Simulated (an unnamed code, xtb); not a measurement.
GFN2-xTB against PBE0-D3(BJ) for C3H3N (SMILES C#CN=C), multiplicity 1. Each level is taken at its own relaxed geometries (xtb for GFN2-xTB; the unnamed code for the rest; where no basis is named, def2-TZVP; DFT functionals carry a dispersion term only where D3 is named).

The structure compared is the lowest at PBE0-D3(BJ) among those that both levels reach and that pass the checks made (modes over 15 cm⁻¹, clear bonding, no singlet with degenerate open orbitals and, where defined, T1 under 0.022 for singlets or 0.03 for open shells and <S²> within 0.1 of the pure value). Its geometry at PBE0-D3(BJ):

```xyz
7

C      1.8474    -0.0626    -0.6342
C      0.7103    -0.3155    -0.3279
N     -0.5243    -0.7124    -0.0309
C     -1.3702     0.0836     0.4810
H      2.8495     0.1731    -0.8999
H     -1.1480     1.1293     0.7089
H     -2.3645    -0.2955     0.7030
```
Charge 0, spin multiplicity 1.

```
quantity                               GFN2-xTB  PBE0-D3(BJ)  GFN2-xTB − PBE0-D3(BJ)
-------------------------------------  --------  -----------  ----------------------
mean C–C bond (Å)                         1.206        1.205                  +0.001
mean C–H bond (Å)                         1.074        1.081                  -0.008
shortest N–C bond (Å)                     1.260        1.269                  -0.010
longest N–C bond (Å)                      1.313        1.330                  -0.017
highest mode (cm⁻¹)                        3408         3491                     -83
harmonic zero-point energy (kcal/mol)     29.51        30.97                   -1.47
```

The ab initio and DFT runs are restricted. Only some starts were tried; other isomers or loose complexes may lie lower. Modes are matched by rank, not by symmetry. 

PBE0-D3(BJ) is itself an approximate functional, so these are differences between two approximations. Differences are taken before rounding.
Bonds are judged by distance (1.2 times the sum of covalent radii, 1.32 for bridging hydrogen, 1.5 where pieces are held stiffly; atoms across a flat four-ring of two O, N, S or halogen bridges, and doubly bridged s-block atoms, are not joined).
